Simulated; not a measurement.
Results of a calculation; reference values are marked as such.
Bk52+, 45 electrons, occupied as [Kr] 4d9 (the NIST ground configuration). Level of theory: Dirac Kohn-Sham, PBE, spin-unpolarised, spherical densities, finite nucleus; open shells fill j = l - 1/2 first; Fermi nuclear charge, rms radius 5.82 fm (estimated from 0.836 A^(1/3) + 0.57 fm) (a radial shooting solver on a logarithmic mesh with Libxc functionals).

Unscreened Slater integrals over Kohn-Sham orbitals (hartree). Large and small components are both included. Empty in this configuration: 4f5/2.

\begin{tabular}{lr}
integral & value \\ \hline
F0(4d5/2,4d5/2) & 3.0296 \\
F2(4d5/2,4d5/2) & 1.5359 \\
F4(4d5/2,4d5/2) & 1.0463 \\
F0(4d5/2,4d3/2) & 3.0700 \\
F2(4d5/2,4d3/2) & 1.5510 \\
G2(4d5/2,4d3/2) & 1.5353 \\
G4(4d5/2,4d3/2) & 1.0465 \\
F0(4d5/2,4p3/2) & 3.0005 \\
F2(4d5/2,4p3/2) & 1.5234 \\
G1(4d5/2,4p3/2) & 1.8679 \\
G3(4d5/2,4p3/2) & 1.2030 \\
F0(4d5/2,4p1/2) & 3.1524 \\
G3(4d5/2,4p1/2) & 1.2587 \\
F0(4d5/2,4f5/2) & 3.1542 \\
F2(4d5/2,4f5/2) & 1.5519 \\
F4(4d5/2,4f5/2) & 1.0011 \\
G1(4d5/2,4f5/2) & 1.4882 \\
G3(4d5/2,4f5/2) & 1.0524 \\
G5(4d5/2,4f5/2) & 0.78120 \\
F0(4d3/2,4d3/2) & 3.1130 \\
F2(4d3/2,4d3/2) & 1.5706 \\
F0(4d3/2,4p3/2) & 3.0390 \\
F2(4d3/2,4p3/2) & 1.5335 \\
G1(4d3/2,4p3/2) & 1.8428 \\
G3(4d3/2,4p3/2) & 1.1922 \\
F0(4d3/2,4p1/2) & 3.2000 \\
G1(4d3/2,4p1/2) & 2.0440 \\
F0(4d3/2,4f5/2) & 3.2025 \\
F2(4d3/2,4f5/2) & 1.5871 \\
G1(4d3/2,4f5/2) & 1.5812 \\
G3(4d3/2,4f5/2) & 1.1073 \\
F0(4p3/2,4p3/2) & 2.9825 \\
F2(4p3/2,4p3/2) & 1.5387 \\
F0(4p3/2,4p1/2) & 3.1265 \\
G2(4p3/2,4p1/2) & 1.4982 \\
F0(4p3/2,4f5/2) & 3.1226 \\
F2(4p3/2,4f5/2) & 1.5416 \\
G2(4p3/2,4f5/2) & 1.1318 \\
G4(4p3/2,4f5/2) & 0.84967 \\
F0(4p1/2,4p1/2) & 3.3073 \\
F0(4p1/2,4f5/2) & 3.3093 \\
G2(4p1/2,4f5/2) & 1.3853 \\
F0(4f5/2,4f5/2) & 3.3775 \\
F2(4f5/2,4f5/2) & 1.8215 \\
F4(4f5/2,4f5/2) & 1.1977 \\
\end{tabular}

Cost: the calculation behind this took 0.15 s on one thread of Arm Neoverse N1. The host was shared with other jobs, which can slow a run.
